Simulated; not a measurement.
Reactions of `[SiH3]NCBCl`.

Calculated with an electronic-structure code (gas phase, PBE0-D4/def2-TZVP geometries, no zero-point term in ΔE). CBS: MP2 limit from def2 TZ/QZ plus the TZ coupled-cluster correction, frozen cores. This one scheme is used for every species. DFT in def2-TZVPP. For Ge outer-core shells are correlated without core-valence functions, which leaves a few kJ/mol of doubt a bond. Scalar relativity is left out up to krypton. One conformer a species, not always the lowest.

| reaction | r2SCAN-D4 (kJ/mol) | ωB97M-V (kJ/mol) |
| --- | --- | --- |
| `[SiH3]NCBCl` + H₂S → `SBCl` + `CN[SiH3]` | -88 | -80 |
| `[SiH3]NCBCl` + NH₃ → `NCN[SiH3]` + `BCl` | 60 | 59 |
| `[SiH3]NCBCl` + `C=CCCl` → `ClBCCl` + `C=CCN[SiH3]` | -6 | -5 |
| `[SiH3]NCBCl` + H–F → `FCBCl` + `N[SiH3]` | 4 | 8 |
| `[SiH3]NCBCl` + `C=C=C(C)S` → `C=C=C(C)BCl` + `[SiH3]NCS` | -43 | -41 |
| `[SiH3]NCBCl` + `C[O][GeH]([OH])[Cl]` → `C[O][GeH]([Cl])[O][SiH3]` + `NCBCl` | -64 | -64 |
| `[SiH3]NCBCl` + HCl → `ClBCl` + `CN[SiH3]` | -93 | -88 |
| `[SiH3]NCBCl` + `CC(=O)O` → `CC(=O)OBCl` + `CN[SiH3]` | -103 | -102 |
| `[SiH3]NCBCl` + `NBF` → `FBN[SiH3]` + `NCBCl` | -6 | -4 |
| `[SiH3]NCBCl` + `C=CCS` → `SCBCl` + `C=CCN[SiH3]` | -11 | -12 |

(1) Give the CCSD(T)/CBS values in the same order. (An estimate is asked.)

Largest T1 diagnostic: 0.015, for `CC(=O)O`.

Results:

(1) Computed: -83, 59, -6, 18, -41, -66, -88, -104, -6, -12 kJ/mol.

Wall-clock times of runs on species here (2 to 14 atoms): PBE0-D4/def2-TZVPP single point (27 runs), 0.15 to 6 s each on 2 to 4 threads, plus one NVIDIA H100 GPU for one of the runs; PBE0-D4/def2-TZVP vibrational analysis (22 runs), 1.2 s to 4.2 min each on 2 to 4 threads. They ran on various AMD EPYC, Arm Neoverse and Intel Xeon processors (where recorded). Some hosts and some GPUs were shared, so the times are rough. The program was a development build.
